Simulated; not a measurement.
Species: Sg. Configuration: [Rn] 5f14 6d4 7s2 (the NIST ground configuration).

Method: scalar-relativistic Kohn-Sham, BLYP, spin-polarised, spherical densities, finite nucleus; open shells are filled with parallel spins first (spin-orbit coupling, left out, can overturn this in heavy ions); Fermi nuclear charge, rms radius 5.97 fm (estimated from 0.836 A^(1/3) + 0.57 fm); computed with a radial shooting solver on a logarithmic mesh with Libxc functionals.

Energy parts (eV):
| part | energy |
|---|---|
| total | -1100862.97 |
| kinetic | 1394659.69 |
| electron-nucleus | -2878103.57 |
| Hartree | 399334.72 |
| exchange-correlation | -16753.81 |

Orbitals (lengths in bohr, moments of r in powers of bohr; r(max) is where P^2 peaks):
| orbital | occ. | eigenvalue (eV) | <r> | r(max) |
|---|---|---|---|---|
| 1s up | 1 | -165712.2 | 0.01087 | 0.006076 |
| 1s down | 1 | -165712.2 | 0.01087 | 0.006076 |
| 2s up | 1 | -32846.95 | 0.04558 | 0.03813 |
| 2s down | 1 | -32846.88 | 0.04558 | 0.03813 |
| 2p up | 3 | -25604.65 | 0.04465 | 0.03432 |
| 2p down | 3 | -25604.58 | 0.04465 | 0.03432 |
| 3s up | 1 | -8658.185 | 0.1184 | 0.1094 |
| 3s down | 1 | -8658.164 | 0.1184 | 0.1094 |
| 3p up | 3 | -6708.019 | 0.1262 | 0.1161 |
| 3p down | 3 | -6707.997 | 0.1262 | 0.1161 |
| 3d up | 5 | -5379.771 | 0.1159 | 0.09576 |
| 3d down | 5 | -5379.724 | 0.1159 | 0.09576 |
| 4s up | 1 | -2387.597 | 0.2530 | 0.2424 |
| 4s down | 1 | -2387.539 | 0.2530 | 0.2424 |
| 4p up | 3 | -1754.829 | 0.2796 | 0.2667 |
| 4p down | 3 | -1754.776 | 0.2796 | 0.2667 |
| 4d up | 5 | -1248.718 | 0.2887 | 0.2692 |
| 4d down | 5 | -1248.655 | 0.2886 | 0.2692 |
| 4f up | 7 | -757.2637 | 0.2762 | 0.2282 |
| 4f down | 7 | -757.2045 | 0.2762 | 0.2282 |
| 5s up | 1 | -578.3683 | 0.5058 | 0.4874 |
| 5s down | 1 | -578.2233 | 0.5058 | 0.4874 |
| 5p up | 3 | -371.4567 | 0.5793 | 0.5515 |
| 5p down | 3 | -371.3324 | 0.5793 | 0.5516 |
| 5d up | 5 | -192.6558 | 0.6616 | 0.6103 |
| 5d down | 5 | -192.5346 | 0.6614 | 0.6103 |
| 5f up | 7 | -29.2549 | 0.8659 | 0.7035 |
| 5f down | 7 | -28.8953 | 0.8602 | 0.7031 |
| 6s up | 1 | -90.3363 | 1.083 | 0.9986 |
| 6s down | 1 | -89.6372 | 1.078 | 0.9966 |
| 6p up | 3 | -40.4604 | 1.377 | 1.221 |
| 6p down | 3 | -39.1059 | 1.367 | 1.215 |
| 6d up | 4 | -4.0968 | 2.331 | 1.747 |
| 6d down | 0 | -2.4445 | 2.491 | 1.745 |
| 7s up | 1 | -7.1735 | 2.957 | 2.509 |
| 7s down | 1 | -5.8314 | 3.101 | 2.565 |

The highest occupied level is 6d up at -4.097 eV. The density falls to 0.001 e/bohr^3 at r = 4.80 bohr. Summed over all electrons, <r^2> = 85.71 bohr^2, which gives a Langevin (diamagnetic) susceptibility term of -67.9 x 10^-6 cm^3/mol. For comparison, the ionisation energy in NIST's Atomic Spectra Database is 7.8 eV (semi-empirical). In exact Kohn-Sham theory the highest level is minus the ionisation energy, but local and semilocal functionals leave it too shallow, through self-interaction and a potential that decays too fast; potentials with the right tail come closer.

The calculation behind this took 0.29 s (wall time) on one thread (processor not recorded).
